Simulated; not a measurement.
Species: Fe16+. Configuration: [He] 2s1 2p6 3s1 (not the ground configuration).

Calculated with a radial shooting solver on a logarithmic mesh with Libxc functionals: scalar-relativistic Kohn-Sham, LDA (Slater exchange, Perdew-Wang correlation), spin-unpolarised, spherical densities, point nucleus.

Energy parts (hartree):
total: -1115.24806
kinetic: 1129.66452
electron-nucleus: -2429.55810
Hartree: 220.74760
exchange-correlation: -36.10208

Orbitals (lengths in bohr, moments of r in powers of bohr; r(90%) holds 90 % of the orbital's charge):
orbital	occ.	eigenvalue (hartree)	r(90%)	<1/r>	<r^4>
1s	2	-279.1751	0.104	25.96	0.00005425
2s	1	-50.46108	0.401	5.702	0.01084
2p	6	-46.39881	0.371	5.598	0.007903
3s	1	-19.07076	0.946	2.238	0.3408

The highest occupied level is 3s at -518.94 eV. Summed over all electrons, <r^2> = 0.9521 bohr^2, which gives a Langevin (diamagnetic) susceptibility term of -0.754 x 10^-6 cm^3/mol. The density falls to 0.001 e/bohr^3 at r = 1.41 bohr.

Timing: the run behind this took 0.05 s (wall time) on one thread (processor not recorded).
